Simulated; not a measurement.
A set of 12 reactions (ligand exchange), with CCSD(T)/CBS values in kJ/mol:

| reaction | ΔE |
| --- | --- |
| `[Cl][GeH2][Cl]` + `N[SiH](F)Cl` → `F[SiH](Cl)[NH][GeH2][Cl]` + HCl | 46.0 |
| `O[SiH2][SiH2]F` + `O[SiH](O)O` → `O[SiH](O)O[SiH2]F` + `O[SiH3]` | -145.9 |
| `[SiH3]CC(Cl)Cl` + `O=C(O)[SeH]` → `O=C([SeH])O[SiH3]` + `CC(Cl)Cl` | -90.8 |
| `[OH][Ti]([OH])([OH])[SH]` + H₂Se → `[OH][Ti]([OH])([OH])[SeH]` + H₂S | -11.1 |
| `OB/C=[N]/[GeH3]` + H₂Se → `[GeH3][SeH]` + `N=CBO` | -70.4 |
| `F[SiH2]OC[SiH3]` + `C[O][Ga]([OH])[Br]` → `C[O][Ga]([Br])[O][SiH3]` + `CO[SiH2]F` | -116.8 |
| `O[C](F)(F)[AlH2]` + `[SiH3][AlH][SH]` → `[AlH2][S][AlH][SiH3]` + `OC(F)F` | -160.9 |
| `F[SiH2]N([SiH3])[SiH3]` + `BC(=C)O` → `BC(=C)O[SiH2]F` + `[SiH3]N[SiH3]` | -17.5 |
| `[OH][GeH]([F])[S][SiH3]` + `OC(O)[SiH3]` → `OC([SiH3])O[SiH3]` + `[OH][GeH]([F])[SH]` | -20.7 |
| `BN[SiH](C)Cl` + `[SiH3][SiH2]N[SiH2]Cl` → `BN([SiH2][SiH3])[SiH2]Cl` + `C[SiH](N)Cl` | 11.5 |
| `C[SiH2][SiH2]Br` + `[SiH3]S` → `C[SiH2]S[SiH3]` + `[SiH3]Br` | -65.4 |
| `B[SiH](O)F` + H₂Se → `O[SiH](F)[SeH]` + BH₃ | -96.3 |

Gas-phase electronic energies from the program, PBE0-D4/def2-TZVP geometries. CCSD(T)/CBS is the MP2 limit (def2-TZVPP, def2-QZVPP) plus CCSD(T) − MP2 in def2-TZVPP, frozen cores. This one scheme is used for every species. Functionals use def2-TZVPP. B3LYP here is the variant with VWN-RPA as its local correlation; programs differ in this. For Br, Ga, Ge, Se, Ti outer-core shells are correlated without core-valence functions, which leaves a few kJ/mol of doubt a bond. Scalar relativity is left out up to krypton. Each species was taken in one conformer, which may not be the lowest. Close contacts that the SMILES don't draw, and that count in the energies: H···Al 2.01 Å in `[AlH2][S][AlH][SiH3]`.

(1) Give the mean, mean absolute and largest difference (level minus CCSD(T)/CBS, kJ/mol) for: PBE0-D4, B3LYP-D4, ωB97M-V, PBE, PBE0, B3LYP, HF/def2-TZVPP, MP2/def2-TZVPP, SCS-MP2/def2-TZVPP, HF/def2-QZVPP, MP2/def2-QZVPP, SCS-MP2/def2-QZVPP, HF/CBS(def2), MP2/CBS(def2). (An estimate is asked.)

The largest T1 diagnostic in the set is 0.025, for `[OH][Ti]([OH])([OH])[SH]` (customary mark 0.02).

CCSD(T)/CBS is a level of theory with its own doubt, and the functionals carry their triple-zeta basis error, so these figures describe this set and don't rank the functionals.

Answers

(1) The calculation gave: 
| level | mean | mean absolute | largest |
| --- | --- | --- | --- |
| PBE0-D4 | 5.0 | 7.3 | 18.5 |
| B3LYP-D4 | 2.2 | 3.6 | 13.6 |
| ωB97M-V | 1.2 | 2.4 | 6.6 |
| PBE | 10.2 | 10.8 | 29.4 |
| PBE0 | 6.0 | 7.5 | 19.6 |
| B3LYP | 4.0 | 7.2 | 23.4 |
| HF/def2-TZVPP | -5.3 | 12.0 | -23.5 |
| MP2/def2-TZVPP | -3.5 | 3.7 | -8.5 |
| SCS-MP2/def2-TZVPP | -3.2 | 4.2 | -11.1 |
| HF/def2-QZVPP | -6.0 | 12.8 | -25.9 |
| MP2/def2-QZVPP | -3.7 | 3.8 | -9.8 |
| SCS-MP2/def2-QZVPP | -3.3 | 4.3 | -11.2 |
| HF/CBS(def2) | -6.1 | 12.9 | -26.3 |
| MP2/CBS(def2) | -3.4 | 4.1 | -11.6 |

Wall-clock times of runs on species here (2 to 15 atoms): PBE0-D4/def2-TZVPP single point (46 runs), 0.2 to 15 s each on 2 to 4 threads, plus one NVIDIA H100 GPU for 3 of the runs; B97M-V/def2-TZVPP single point (34 runs), 0.55 to 30 s each on 2 to 4 threads, plus one NVIDIA H100 GPU for one of the runs; CCSD(T)/def2-QZVPP single point (7 runs), 0.95 to 89 s each on 2 to 4 threads, plus one NVIDIA H100 GPU for 2 of the runs; MP2/def2-QZVPP single point (38 runs), 4.3 to 74 s each on 2 to 4 threads, plus one NVIDIA H100 GPU for 4 of the runs; PBE0-D4/def2-TZVP relaxation (46 runs), 0.6 s to 2.8 min each on 2 to 4 threads, plus one NVIDIA H100 GPU for 5 of the runs; PBE0-D4/def2-TZVP vibrational analysis (33 runs), 1.5 s to 9.2 min each on 2 to 4 threads, plus one NVIDIA H100 GPU for 2 of the runs. They ran on various AMD EPYC, Arm Neoverse and Intel Xeon processors (where recorded). Some hosts and some GPUs were shared with other jobs. The program was a development build.
